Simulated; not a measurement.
All-electron atom: Mn3.5+ in [Ar] 3d(up 2.25, down 1.25) (fractional occupations, a model configuration). Method: scalar-relativistic Kohn-Sham, r2SCAN, spin-polarised, spherical densities, finite nucleus; meta-GGA in the generalised Kohn-Sham scheme; Fermi nuclear charge, rms radius 3.7057 fm; computed with a radial shooting solver on a logarithmic mesh with Libxc functionals.

Unscreened Slater integrals over Kohn-Sham orbitals (eV). They are taken over the spin-up orbitals.

integral,value
"F0(3d,3d)",25.008
"F2(3d,3d)",11.876
"F4(3d,3d)",7.4513
"F0(3d,3p)",26.300
"F2(3d,3p)",12.677
"G1(3d,3p)",15.676
"G3(3d,3p)",9.5900
"F0(3d,3s)",26.870
"G2(3d,3s)",12.018
"F0(3p,3p)",27.923
"F2(3p,3p)",14.072
"F0(3p,3s)",28.545
"G1(3p,3s)",19.001
"F0(3s,3s)",29.226

Derived for the open shells (J is the average intra-shell exchange parameter used in DFT+U). 3d: Racah B = F2/49 - 5 F4/441 = 0.1579 eV, C = 35 F4/441 = 0.5914 eV, C/B = 3.75, F4/F2 = 0.627, J = (F2 + F4)/14 = 1.380 eV.

Timing: the calculation behind this took 0.12 s of wall time on one thread (processor not recorded).
